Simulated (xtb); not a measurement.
xtb input (GFN2-xTB):

```bash
xtb mol.xyz --gfn 2 --ohess tight --chrg 0 --uhf 1
```
mol.xyz:
```
10

N     -2.19520497    -0.65886367    -0.42778884
C     -0.90461479    -0.29278212    -0.16175464
C     -0.55219102     1.03288894     0.05548603
S      1.10220089     1.02429654     0.28502480
C      1.32681747    -0.67644898     0.10937034
C      0.15437811    -1.28966113    -0.14140363
H     -2.86949300     0.11241767    -0.44760728
H     -2.50587655    -1.63692950    -0.61943303
H      2.29786115    -1.18051394     0.17728794
H      0.04213005    -2.30814061    -0.28244024
```

Output:

```
           -------------------------------------------------
          |                Calculation Setup                |
           -------------------------------------------------

           -------------------------------------------------
          |                 G F N 2 - x T B                 |
           -------------------------------------------------

        Reference                      10.1021/acs.jctc.8b01176
      * Hamiltonian:
        H0-scaling (s, p, d)           1.850000    2.230000    2.230000
        zeta-weighting                 0.500000
      * Dispersion:
        s8                             2.700000
        a1                             0.520000
        a2                             5.000000
        s9                             5.000000
      * Repulsion:
        kExp                           1.500000    1.000000
        rExp                           1.000000
      * Coulomb:
        alpha                          2.000000
        third order                    shell-resolved
        anisotropic                    true
        a3                             3.000000
        a5                             4.000000
        cn-shift                       1.200000
        cn-exp                         4.000000
        max-rad                        5.000000

          ...................................................
          :                      SETUP                      :
          :.................................................:
          :  # basis functions                  34          :
          :  # atomic orbitals                  33          :
          :  # shells                           17          :
          :  # electrons                        31          :
          :  max. iterations                   250          :
          :  Hamiltonian                  GFN2-xTB          :
          :  restarted?                      false          :
          :  GBSA solvation                  false          :
          :  PC potential                    false          :
          :  electronic temp.          300.0000000     K    :
          :  accuracy                    1.0000000          :
          :  -> integral cutoff          0.2500000E+02      :
          :  -> integral neglect         0.1000000E-07      :
          :  -> SCF convergence          0.1000000E-05 Eh   :
          :  -> wf. convergence          0.1000000E-03 e    :
          :  Broyden damping             0.4000000          :
          :  net charge                          0          :
          :  unpaired electrons                  1          :
          ...................................................

 iter      E             dE          RMSdq      gap      omega  full diag
   1    -16.6776784 -0.166777E+02  0.564E+00    2.66       0.0  T
   2    -16.6112439  0.664345E-01  0.541E+00    2.45       1.0  T
   3    -16.8063356 -0.195092E+00  0.334E+00    3.53       1.0  T
   4    -16.8516852 -0.453497E-01  0.158E+00    3.37       1.0  T
   5    -16.8408110  0.108743E-01  0.134E+00    3.29       1.0  T
   6    -16.8510791 -0.102681E-01  0.695E-01    3.42       1.0  T
[...]
     3   6 C        4  16 S                                       1.7023954
     4  16 S        5   6 C                                       1.7372083 (max)
     2   6 C        6   6 C                                       1.4301113
     5   6 C        6   6 C                                       1.3555210
     1   7 N        7   1 H                                       1.0069846
     1   7 N        8   1 H                                       1.0062570 (min)
     5   6 C        9   1 H                                       1.0718471
     6   6 C       10   1 H                                       1.0766539

 * 5 distinct bonds (by element types)

   Z      Z             #   av. dist./Å        max./Å        min./Å
   1 H    6 C           2     1.0742505     1.0766539     1.0718471
   6 C    6 C           3     1.3879913     1.4301113     1.3555210
   1 H    7 N           2     1.0066208     1.0069846     1.0062570
   6 C    7 N           1     1.3735439     1.3735439     1.3735439
   6 C   16 S           2     1.7198019     1.7372083     1.7023954

           -------------------------------------------------
          |               Frequency Printout                |
           -------------------------------------------------
 projected vibrational frequencies (cm⁻¹)
eigval :       -0.00    -0.00    -0.00    -0.00     0.00     0.00
eigval :      223.23   296.71   331.40   366.09   379.72   512.17
eigval :      570.78   636.07   732.88   782.03   798.28   817.94
eigval :      948.60  1026.36  1052.41  1196.96  1270.44  1417.28
eigval :     1480.77  1533.17  3104.74  3158.96  3459.59  3519.55
 reduced masses (amu)
   1: 11.78   2: 20.58   3: 18.56   4: 15.61   5: 17.07   6: 19.93   7: 14.49   8:  7.63
   9:  8.44  10: 10.61  11:  9.98  12: 10.45  13: 10.55  14: 16.38  15:  3.41  16: 14.43
  17:  3.67  18: 14.76  19:  7.46  20:  8.35  21:  1.84  22:  5.29  23: 10.29  24:  7.67
  25:  6.92  26: 10.96  27:  1.84  28:  1.89  29:  1.45  30:  2.16
 IR intensities (km·mol⁻¹)
   1:  3.73   2:  0.94   3:  0.96   4:  0.80   5:  0.27   6:  0.21   7: 20.25   8: 28.57
   9:252.95  10:  4.20  11:  1.42  12:114.69  13: 57.51  14:  4.17  15: 19.45  16:  7.28
  17:  9.28  18:108.10  19:  5.43  20:  9.95  21:  9.15  22: 14.95  23: 43.79  24: 25.79
  25: 50.00  26:214.05  27: 21.24  28:  6.27  29: 18.81  30:  4.95
 Raman intensities (Ä⁴*amu⁻¹)
   1:  0.00   2:  0.00   3:  0.00   4:  0.00   5:  0.00   6:  0.00   7:  0.00   8:  0.00
   9:  0.00  10:  0.00  11:  0.00  12:  0.00  13:  0.00  14:  0.00  15:  0.00  16:  0.00
  17:  0.00  18:  0.00  19:  0.00  20:  0.00  21:  0.00  22:  0.00  23:  0.00  24:  0.00
  25:  0.00  26:  0.00  27:  0.00  28:  0.00  29:  0.00  30:  0.00
 output can be read by thermo (or use thermo option).
 writing <g98.out> molden fake output.
 recommended (thermochemical) frequency scaling factor: 1.0
           -------------------------------------------------
          |             Thermodynamic Functions             |
           -------------------------------------------------

c1  symmetry found (for desy threshold:  0.10E+00) used in thermo
Note: The following floating-point exceptions are signalling: IEEE_UNDERFLOW_FLAG IEEE_DENORMAL
normal termination of xtb

          ...................................................
          :                      SETUP                      :
          :.................................................:
          :  # frequencies                          24      :
          :  # imaginary freq.                       0      :
          :  linear?                             false      :
          :  only rotor calc.                    false      :
          :  symmetry                               c1      :
          :  rotational number                       1      :
          :  scaling factor                  1.0000000      :
          :  rotor cutoff                   50.0000000 cm⁻¹ :
          :  imag. cutoff                  -20.0000000 cm⁻¹ :
          :.................................................:

    mode    ω/cm⁻¹     T·S(HO)/kcal·mol⁻¹    T·S(FR)/kcal·mol⁻¹   T·S(vib)
   ------------------------------------------------------------------------
       1    223.23    -0.57625 ( 99.75%)    -0.61320 (  0.25%)    -0.57635
       2    296.71    -0.42796 ( 99.92%)    -0.52893 (  0.08%)    -0.42804
   ------------------------------------------------------------------------

   temp. (K)  partition function   enthalpy   heat capacity  entropy
                                   cal/mol     cal/K/mol   cal/K/mol   J/K/mol
 298.15  VIB   4.97                 1900.776     15.875      9.563
         ROT  0.143E+06              888.752      2.981     26.565
         INT  0.709E+06             2789.529     18.856     36.128
         TR   0.941E+27             1481.254      4.968     39.644
         TOT                        4270.7826    23.8238    75.7726   317.0327

       T/K    H(0)-H(T)+PV         H(T)/Eh          T*S/Eh         G(T)/Eh
   ------------------------------------------------------------------------
    298.15    0.680593E-02    0.742764E-01    0.360020E-01    0.382744E-01
   ------------------------------------------------------------------------

         :::::::::::::::::::::::::::::::::::::::::::::::::::::
         ::                  THERMODYNAMIC                  ::
         :::::::::::::::::::::::::::::::::::::::::::::::::::::
         :: total free energy         -16.596398731356 Eh   ::
         ::.................................................::
         :: total energy              -16.634673118811 Eh   ::
         :: zero point energy           0.067470490827 Eh   ::
         :: G(RRHO) w/o ZPVE           -0.029196103372 Eh   ::
         :: G(RRHO) contrib.            0.038274387455 Eh   ::
         :::::::::::::::::::::::::::::::::::::::::::::::::::::

optimized geometry written to: xtbopt.xyz

           -------------------------------------------------
          | TOTAL ENERGY              -16.634673118811 Eh   |
          | TOTAL ENTHALPY            -16.560396702774 Eh   |
          | TOTAL FREE ENERGY         -16.596398731356 Eh   |
          | GRADIENT NORM               0.000329357581 Eh/α |
          | HOMO-LUMO GAP               3.125576158648 eV   |
           -------------------------------------------------

------------------------------------------------------------------------
------------------------------------------------------------------------
 total:
 SCF:
 ANC optimizer:
 analytical hessian:
```
